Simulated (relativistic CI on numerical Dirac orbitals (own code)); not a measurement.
**Radial parameters of Bh³²⁺**

Computed by Dirac-Coulomb-Breit CI, KLI orbitals optimised for each configuration, QED by a radiative potential, unscaled Slater integrals (own radial code, finite nucleus).

Slater integrals F^k, G^k are unscaled and averaged over j, outside the closed core [Kr] 4d10 4f14; ζ comes from projecting the Hamiltonian with its Breit term on Σ l·s of the shell.

- 5s2 5p6 5d7: F^2(5d,5d) = 179140, F^4(5d,5d) = 124090, ζ(5d) = 91637 cm⁻¹; <r>(5d) = 0.5795, <r^2>(5d) = 0.3777 (bohr units).
- 5s2 5p6 5d6 5f: F^2(5d,5d) = 179180, F^4(5d,5d) = 124110, ζ(5d) = 91855, F^2(5d,5f) = 170460, F^4(5d,5f) = 116800, G^1(5d,5f) = 210510, G^3(5d,5f) = 135820, G^5(5d,5f) = 99592, ζ(5f) = 16082 cm⁻¹; <r>(5d) = 0.5792, <r^2>(5d) = 0.3774, <r>(5f) = 0.6181, <r^2>(5f) = 0.4332 (bohr units).
- 5s2 5p5 5d8: ζ(5p) = 939220, F^2(5d,5d) = 179220, F^4(5d,5d) = 124140, F^2(5p,5d) = 184680, G^1(5p,5d) = 226710, G^3(5p,5d) = 145160, ζ(5d) = 91999 cm⁻¹; <r>(5p) = 0.5295, <r^2>(5p) = 0.3147, <r>(5d) = 0.5791, <r^2>(5d) = 0.3773 (bohr units).

(1) Give the Racah parameters of the d shell in 5s2 5p6 5d7.

Averages of the first 10 configurations, taken without configuration mixing, which lowers the lowest level and can move excited configurations by several eV; other configurations of the list can lie among them:

```csv
Configuration,Parity,States,Average energy above the lowest level (eV)
5s2 5p6 5d7,even,120,38.0
5s2 5p6 5d6 5f,odd,2940,239.4
5s2 5p5 5d8,odd,270,272.5
5s2 5p4 5d9,even,150,509.5
5s2 5p6 5d6 6s,even,420,265.8
5s2 5p6 5d6 5g,even,3780,429.2
5s 5p6 5d8,even,90,494.4
5s2 5p6 5d5 5f 6s,odd,7056,468.5
5s2 5p6 5d6 6p,odd,1260,360.1
5s2 5p6 5d5 6s2,even,252,497.7
```

## Answers

(1) B = F²/49 − 5F⁴/441 = 2249 cm⁻¹ and C = 35F⁴/441 = 9848 cm⁻¹.

Timing: the run behind this took 3.4 s of wall time on one thread (processor not recorded).
